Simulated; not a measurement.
Computed with an electronic-structure code on PBE0-D4/def2-TZVP structures; ΔE is electronic, products minus reactants. CBS: MP2 limit from def2 TZ/QZ plus the TZ coupled-cluster correction, frozen cores. This one scheme is used for every species. DFT in def2-TZVPP. B3LYP here is the variant with VWN-RPA as its local correlation; programs differ in this. One conformer a species, not always the lowest. Close contacts that the SMILES don't draw, and that count in the energies: H···B 1.34 Å in `BB[SiH2]O`.

`O[SiH2]N[SiH3]` + `BB` → `BB[SiH2]O` + `N[SiH3]`  (formal exchange of groups at the Si–N bond)

```json
{"level": "B3LYP-D4", "ΔE (kJ/mol)": "85.1", "difference from CCSD(T)/CBS": "17.9"}
{"level": "ωB97X-V", "ΔE (kJ/mol)": "79.7", "difference from CCSD(T)/CBS": "12.5"}
{"level": "PBE", "ΔE (kJ/mol)": "32.5", "difference from CCSD(T)/CBS": "-34.7"}
{"level": "PBE0", "ΔE (kJ/mol)": "48.6", "difference from CCSD(T)/CBS": "-18.6"}
{"level": "B3LYP", "ΔE (kJ/mol)": "84.1", "difference from CCSD(T)/CBS": "16.9"}
{"level": "HF/def2-TZVPP", "ΔE (kJ/mol)": "164.4", "difference from CCSD(T)/CBS": "97.2"}
{"level": "CCSD(T)/def2-TZVPP", "ΔE (kJ/mol)": "72.1", "difference from CCSD(T)/CBS": "4.9"}
{"level": "SCS-MP2/def2-QZVPP", "ΔE (kJ/mol)": "82.7", "difference from CCSD(T)/CBS": "15.5"}
{"level": "HF/CBS(def2)", "ΔE (kJ/mol)": "165.0", "difference from CCSD(T)/CBS": "97.8"}
{"level": "CCSD/CBS(def2)", "ΔE (kJ/mol)": "81.9", "difference from CCSD(T)/CBS": "14.7"}
{"level": "CCSD(T)/CBS", "ΔE (kJ/mol)": "67.2", "difference from CCSD(T)/CBS": "0"}
```

Largest T1 diagnostic among the species: 0.012.

In def2-TZVPP, CCSD(T) changes the Hartree–Fock value by −92.3 kJ/mol (the triples alone add −14.7 kJ/mol) and MP2 changes it by −99.9 kJ/mol. From PBE to PBE0 (25 % exact exchange), in def2-TZVPP and without D4, ΔE moves by +16.1 kJ/mol.

CCSD(T)/CBS has its own doubt, a few kJ/mol and more with outer-core shells, so smaller differences from it don't rank the levels.

Wall times of runs on species here (6 to 11 atoms): PBE0-D4/def2-TZVPP single point (4 runs), 0.6 to 2.8 s each on 2 to 4 threads; B3LYP-D4/def2-TZVPP single point (4 runs), 0.85 to 4.5 s each on 2 to 4 threads; MP2/def2-QZVPP single point (3 runs), 3.2 to 19 s each on 2 to 4 threads; PBE0-D4/def2-TZVP relaxation (4 runs), 2.6 to 35 s each on 2 to 4 threads; CCSD(T)/def2-TZVPP single point (4 runs), 2.3 to 79 s each on 2 to 4 threads; CCSD(T)/def2-QZVPP single point, 49 s on 4 threads. They ran on Arm Neoverse V1 or Arm Neoverse V2. The hosts were shared, and the program was a development build.
